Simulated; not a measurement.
Results of a calculation; reference values are marked as such.
Am LXX, 26 electrons, occupied as [Ar] 3d8. Level of theory: Dirac Kohn-Sham, LDA (Slater exchange, Perdew-Wang correlation), spin-unpolarised, spherical densities, finite nucleus; open shells fill j = l - 1/2 first; Fermi nuclear charge, rms radius 5.9048 fm (a radial shooting solver on a logarithmic mesh with Libxc functionals).

Normalised radial functions P(r) = r R(r) (large component), r in bohr:

r          2p1/2
0.001257  0.2827
0.001395  0.3110
0.00156   0.3451
0.001731  0.3804
0.001936  0.4232
0.002148  0.4677
0.002403  0.5215
0.002666  0.5777
0.002982  0.6458
0.003309  0.7169
0.003701  0.8029
0.004107  0.8927
0.004593  1.0011
0.005097  1.1137
0.005701  1.2490
0.006326  1.3887
0.007075  1.5552
0.007851  1.7254
0.008781  1.9258
0.009744  2.1274
0.0109    2.3605
0.01209   2.5899
0.01353   2.8481
0.01501   3.0941
0.01679   3.3599
0.01863   3.6006
0.02083   3.8438
0.02312   4.0449
0.02586   4.2225
0.02869   4.3398
0.03209   4.4019
0.03561   4.3898
0.03983   4.2930
0.0442    4.1215
0.04943   3.8501
0.05485   3.5245
0.06135   3.1094
0.06808   2.6828
0.07614   2.2045
0.08449   1.7675
0.0945    1.3302
0.1049    0.9740
0.1173    0.6575
0.1301    0.4304
0.1456    0.2541
0.1615    0.1448
0.1807    0.0725
0.2005    0.0348
0.2242    0.0142
0.2488    0.0055
0.2783    0.0017
0.3088    0.0005
0.3454    0.0001
0.3832    0.0000
0.4286    0.0000
0.4756    0.0000

2p1/2: eigenvalue -27695 eV, 0 radial nodes, <r> = 0.0432 bohr, 90 % of the charge inside 0.0734 bohr.

Run time: the calculation behind this needed 0.04 s of wall time on one thread (processor not recorded).
